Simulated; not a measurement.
Geometry (Å), basis aug-cc-pVDZ:
```xyz
2

Se     0.00000     0.00000    -0.04224
H      0.00000     0.00000     1.43607
```

Output of a run of the program:

```
WARN dft: RAYON_NUM_THREADS=1 ignored (pool sized by the plan → 1); use --threads N
Functional definition: HF
integrals: 0.01 GiB planned
494 factors; integrals over basis functions are off by at most 1.3e-3 eV
mean field: 0.10 GiB planned
mean field evaluation 1: about -65318.4804 eV, gradient 1.1e1 eV
mean field evaluation 2: about -65318.4842 eV, gradient 1.1e1 eV
mean field evaluation 4: about -65318.9412 eV, gradient 8.6e-1 eV
mean field evaluation 8: about -65318.9477 eV, gradient 5.8e-4 eV
mean field evaluation 16: about -65318.9473 eV, gradient 2.0e-1 eV
mean field -65318.94768527 eV, -2400.4270526609 hartree, gradient 3.5e-6 eV, S^2 0.000000; 0 other end points of the search recorded, 0 dependent functions left out
14 core orbitals not correlated
reference -65318.94768527 eV, -2400.4270526609 hartree; 4, 4 occupied and 27, 27 virtual orbitals, 494 factors
densities: 0.07 GiB planned
second order -3.75044586 eV of doubles, -0.00000000 eV of singles
coupled cluster: 0.06 GiB planned
cycle   1  -4.08433912 eV  change   -3.3e-1 eV  update   4.9e-2
cycle   2  -4.19154178 eV  change   -1.1e-1 eV  update   1.6e-2
cycle   3  -4.20550347 eV  change   -1.4e-2 eV  update   5.4e-3
cycle   4  -4.20440930 eV  change    1.1e-3 eV  update   1.4e-3
cycle   5  -4.20391938 eV  change    4.9e-4 eV  update   4.2e-4
cycle   6  -4.20385308 eV  change    6.6e-5 eV  update   1.2e-4
cycle   7  -4.20385960 eV  change   -6.5e-6 eV  update   3.4e-5
cycle   8  -4.20386384 eV  change   -4.2e-6 eV  update   9.0e-6
cycle   9  -4.20386157 eV  change    2.3e-6 eV  update   2.3e-6
perturbative correction -0.13326642 eV, -0.0048974507 hartree
the calculation of the forces begins
Total energy: -65323.28481326 eV, -2400.5864391747 hartree
Atom 0 at    -0.000000    -0.000000    -0.042237 Å, force    -0.000000     0.000000    -0.169596 eV/Å
Atom 1 at     0.000000     0.000000     1.436066 Å, force     0.000000    -0.000000     0.169596 eV/Å
Dipole moment:     0.000000     0.000000     0.027929 e Å
```

### Question
Write an input that produces this run.

### Answer
One answer among several that fit: 
Input:
```yaml
crystal:
  periodic: [false, false, false]
  atoms:
    - {symbol: Se, position_ang: [-0.00000000, -0.00000000, -0.04223725]}
    - {symbol: H, position_ang: [0.00000000, 0.00000000, 1.43606647]}
basis:
  gaussian:
    orbitals: aug-cc-pVDZ
total_charge: -1
magnetization: {spin_polarized: false}
correlation: {method: ccsd_t, electrons: outside_noble_gas}
output: {forces: true}
```
